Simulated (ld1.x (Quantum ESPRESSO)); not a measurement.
# Logarithmic derivatives: U, ultrasoft

U (Z = 92), ultrasoft, made with ld1.x (Quantum ESPRESSO) 7.5 (BP86, scalar-relativistic). Core [Xe] 4f14 5d10, reference 5f3 6s2 6p6 6d1 7s1.5 7p0 (charge +0.5). Waves: 6s (bound): rcut 2.15, rcutus 2.45 bohr; 7s (bound): rcut 2.15, rcutus 2.45 bohr; 6p (bound): rcut 2.55, rcutus 2.85 bohr; 7p (bound, empty): rcut 2.55, rcutus 2.85 bohr; 6d (bound): rcut 2.50, rcutus 3.35 bohr; 6d channel at 1.2 Ry: rcut 2.50, rcutus 3.35 bohr; 5f (bound): rcut 1.40, rcutus 1.55 bohr; 5f channel at -0.1 Ry: rcut 1.40, rcutus 1.55 bohr. Local part: all-electron potential smoothed inside 3.25 bohr (lloc = -1). Core correction: a·sin(br)/r model core inside 1.05 bohr. Augmentation charge: PSQ, inside the norm-conserving radii.

The phase is arctan(r·u′/u) with u = r·R(r), unwrapped; energies in Ry, scanned from -6 to 5 Ry. A pole is an energy at which the radial function vanishes at the test radius. The pseudo phase is shifted by a multiple of π to meet the all-electron one at the reference energy, and phase errors are pseudo minus all-electron; the curves can meet again beyond the range given. Levels narrower than the energy grid can be missing from the lists of poles.

For each channel, where are the poles, and over which energies does the pseudopotential scatter like the atom?

| channel | radius (bohr) | reference energy (Ry) | poles, all-electron | poles, pseudo | unbroken range about the reference energy with phases within 0.05 rad | phase error 1 Ry above the reference energy (rad) |
| --- | --- | --- | --- | --- | --- | --- |
| s | 3.66 | -0.50 | -3.73, 0.73 | -3.73, 0.71, 4.53 | below 2.1 | -0.002 |
| p | 3.66 | -0.24 | -1.87, 1.93 | -1.87, 1.71, 4.68 | below 2.1 | -0.013 |
| d | 3.66 | -0.38 | 0.08, 3.84 | 0.07, 2.90 | below 1.6 | -0.003 |
| f | 3.66 | -0.47 | -0.42, 2.31 | -0.42, 2.34 | below 3.6 | +0.000 |

Phases in the f channel:

```json
{"E (Ry)": "-6.00", "all-electron": "1.460", "pseudo": "1.460"}
{"E (Ry)": "-5.74", "all-electron": "1.458", "pseudo": "1.458"}
{"E (Ry)": "-5.48", "all-electron": "1.455", "pseudo": "1.455"}
{"E (Ry)": "-5.22", "all-electron": "1.453", "pseudo": "1.453"}
{"E (Ry)": "-4.96", "all-electron": "1.450", "pseudo": "1.450"}
{"E (Ry)": "-4.70", "all-electron": "1.446", "pseudo": "1.446"}
{"E (Ry)": "-4.44", "all-electron": "1.443", "pseudo": "1.443"}
{"E (Ry)": "-4.18", "all-electron": "1.439", "pseudo": "1.439"}
{"E (Ry)": "-3.92", "all-electron": "1.435", "pseudo": "1.435"}
{"E (Ry)": "-3.66", "all-electron": "1.430", "pseudo": "1.430"}
{"E (Ry)": "-3.40", "all-electron": "1.425", "pseudo": "1.425"}
{"E (Ry)": "-3.14", "all-electron": "1.420", "pseudo": "1.420"}
{"E (Ry)": "-2.88", "all-electron": "1.413", "pseudo": "1.413"}
{"E (Ry)": "-2.62", "all-electron": "1.406", "pseudo": "1.406"}
{"E (Ry)": "-2.36", "all-electron": "1.398", "pseudo": "1.398"}
{"E (Ry)": "-2.10", "all-electron": "1.388", "pseudo": "1.388"}
{"E (Ry)": "-1.84", "all-electron": "1.376", "pseudo": "1.376"}
{"E (Ry)": "-1.58", "all-electron": "1.361", "pseudo": "1.361"}
{"E (Ry)": "-1.32", "all-electron": "1.342", "pseudo": "1.342"}
{"E (Ry)": "-1.06", "all-electron": "1.314", "pseudo": "1.314"}
{"E (Ry)": "-0.80", "all-electron": "1.262", "pseudo": "1.262"}
{"E (Ry)": "-0.54", "all-electron": "0.897", "pseudo": "0.897"}
{"E (Ry)": "-0.28", "all-electron": "-1.787", "pseudo": "-1.787"}
{"E (Ry)": "-0.02", "all-electron": "-1.899", "pseudo": "-1.899"}
{"E (Ry)": "0.24", "all-electron": "-2.017", "pseudo": "-2.017"}
{"E (Ry)": "0.50", "all-electron": "-2.235", "pseudo": "-2.235"}
{"E (Ry)": "0.76", "all-electron": "-2.798", "pseudo": "-2.795"}
{"E (Ry)": "1.02", "all-electron": "-3.800", "pseudo": "-3.795"}
{"E (Ry)": "1.28", "all-electron": "-4.302", "pseudo": "-4.298"}
{"E (Ry)": "1.54", "all-electron": "-4.499", "pseudo": "-4.495"}
{"E (Ry)": "1.80", "all-electron": "-4.601", "pseudo": "-4.597"}
{"E (Ry)": "2.06", "all-electron": "-4.665", "pseudo": "-4.661"}
{"E (Ry)": "2.32", "all-electron": "-4.714", "pseudo": "-4.708"}
{"E (Ry)": "2.58", "all-electron": "-4.756", "pseudo": "-4.748"}
{"E (Ry)": "2.84", "all-electron": "-4.796", "pseudo": "-4.786"}
{"E (Ry)": "3.10", "all-electron": "-4.842", "pseudo": "-4.825"}
{"E (Ry)": "3.36", "all-electron": "-4.902", "pseudo": "-4.873"}
{"E (Ry)": "3.62", "all-electron": "-4.996", "pseudo": "-4.940"}
{"E (Ry)": "3.88", "all-electron": "-5.190", "pseudo": "-5.050"}
{"E (Ry)": "4.14", "all-electron": "-5.793", "pseudo": "-5.290"}
{"E (Ry)": "4.40", "all-electron": "-7.004", "pseudo": "-6.005"}
{"E (Ry)": "4.66", "all-electron": "-7.459", "pseudo": "-7.058"}
{"E (Ry)": "4.92", "all-electron": "-7.617", "pseudo": "-7.448"}
```

The calculation behind this took 3.3 s of wall time on one thread (processor not recorded).
